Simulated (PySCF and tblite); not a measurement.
Results of a calculation; reference values are marked as such.
C₇H₁₀O, numbered as in [CH2:1]=[CH:2]/[C:3]([CH3:4])=[C:5](\[CH3:6])[CH:7]=[O:8].

Search: ETKDG and KDG, MMFF94s, GFN2-xTB, 90 starts; geometries at GFN2-xTB. Energies: CAM-B3LYP-D3(BJ)/pcSseg-1 (IEF-PCM, acetone), with GFN2-xTB thermal terms (modes under about 100 cm⁻¹ blended into free rotors). Symmetry numbers and mirror images are counted. Conformers within 2.5 kcal/mol (GFN2-xTB free energy) were kept, 6 at most. (PySCF 2.14, tblite 0.8.)

Rotational constants are equilibrium values for the commonest isotopes; dipoles come from the energy level named and are polarised by its solvent model.

Torsions listed: C1–C2–C3–C4, C6–C5–C7–O8. Of a mirror pair one member is shown.

```tsv
conformer	shape	symmetry	weight %
1	20°, 1°	C1 (pair)	97.6
2	138°, -4°	C1 (pair)	1.4
3	27°, 173°	C1 (pair)	1.0
4	135°, 180°	C1 (pair)	0.0
```

Sets of constants, in random order:

```
set  A (MHz)  B (MHz)  C (MHz)  abs μa (D)  abs μb (D)  abs μc (D)
  P     4116     1258      982        5.15        0.95        0.14
  Q     3247     1598     1119        3.62        1.50        0.32
  R     3266     1526     1064        3.15        2.56        0.20
  S     3306     1471     1055        4.70        1.79        0.13
```

Match each set to its conformer.

P is conformer 1, Q is conformer 4, R is conformer 3, S is conformer 2.

Time and hardware: the calculation behind this (18 atoms in its input) took 2.5 min of wall time on one thread of Arm Neoverse V1. The host was shared with other jobs.
